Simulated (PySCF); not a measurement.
Isomers of C4H11ClSi2, one GFN2-xTB conformer each. Single-point energies are computed at PBE0/pcSseg-1 (PySCF, gas phase, no added dispersion term), electronic only.

Question: Rank them by PBE0/pcSseg-1 energy, lowest first (kcal/mol).
A. `[CH3:1][Si@H:2]1[CH2:3][Si@H:4]([CH2:5][Cl:6])[CH2:7]1` with C3–Si4–C5–Cl6 -50°
B. `[CH3:1][Si:2]1([CH2:3][Cl:4])[CH2:5][SiH2:6][CH2:7]1` with C1–Si2–C3–Cl4 180°

Answer: B (0.0), A (0.1).

Neighbours under 2.5 kcal/mol apart (C[Si]1(CCl)C[SiH2]C1 and C[Si@H]1C[Si@H](CCl)C1) can change places with a better method, another conformer or zero-point energy. GFN2-xTB itself gives, in the same order: 0.2, 0.0. GFN2-xTB puts C[Si@H]1C[Si@H](CCl)C1 lowest instead.

Q: Which frontier levels, dipoles and rotational constants go with these structures?

A: 
| SMILES | HOMO (eV, PBE0/pcSseg-1) | LUMO (eV) | dipole (D) | A, B, C (MHz) |
| --- | --- | --- | --- | --- |
| C[Si]1(CCl)C[SiH2]C1 | -7.62 | 0.43 | 2.44 | 1608, 1251, 850.1 |
| C[Si@H]1C[Si@H](CCl)C1 | -7.62 | 0.46 | 1.86 | 2765, 829.3, 756.3 |

Q: As an exercise, what shares would exp(−E/RT) give at 1000 K from these electronic energies alone (no entropy, no degeneracies)?

A: RT = 1.987 kcal/mol: C[Si]1(CCl)C[SiH2]C1 51.3 %, C[Si@H]1C[Si@H](CCl)C1 48.7 %.

Of two timed runs behind this (PBE0/pcSseg-1 NMR shielding; inputs of 18 atoms), the shorter needed 62 s of wall time and the longer 87 s, on one thread of Intel Xeon at 2.5 GHz or Intel Xeon at 2.7 GHz. The hosts were shared, so the times are rough.
